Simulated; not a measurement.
Reactions of B₂H₄OS (`OBBS`).

Gas-phase electronic energies from the program, PBE0-D4/def2-TZVP geometries. CCSD(T)/CBS is the MP2 limit (def2-TZVPP, def2-QZVPP) plus CCSD(T) − MP2 in def2-TZVPP, frozen cores. This one scheme is used for every species. Functionals use def2-TZVPP. Each species was taken in one conformer, which may not be the lowest. Close contacts that the SMILES don't draw, and that count in the energies: O···B 1.68 Å in `BCO`.

```tsv
reaction	ωB97M-V (kJ/mol)	CCSD(T)/CBS(def2) (kJ/mol)
`OBBS` + H₂S → `OBS` + `BS`	-97	-95
`OBBS` + NH₃ → `NBS` + `BO`	-137	-131
`OBBS` + CH₃SH → `CSBS` + `BO`	-101	-101
`OBBS` + `CB(Cl)CN` → `SBBCl` + `CB(O)CN`	5	4
`OBBS` + `BS` → `BSBS` + `BO`	-73	-75
`OBBS` + `C[S][AlH][F]` → `O[BH][AlH][F]` + `CSBS`	47	48
`OBBS` + `BCO` → `BCBO` + `OBS`	-260	-260
`OBBS` + `O[SiH2][SiH3]` → `OBO[SiH2][SiH3]` + `BS`	-168	-164
`OBBS` + `FCS` → `OBC(F)S` + `BS`	-37	-33
`OBBS` + `OBF` → `OBOBF` + `BS`	-136	-133
```

Largest T1 diagnostic: 0.016, for `OBBS`.

Wall-clock times of runs on species here: PBE0-D4/def2-TZVP vibrational analysis (21 runs), 2.9 s to 3.9 min each. They ran on 2 to 4 threads of various AMD EPYC, Arm Neoverse and Intel Xeon processors (where recorded). Some shared hosts; development build.
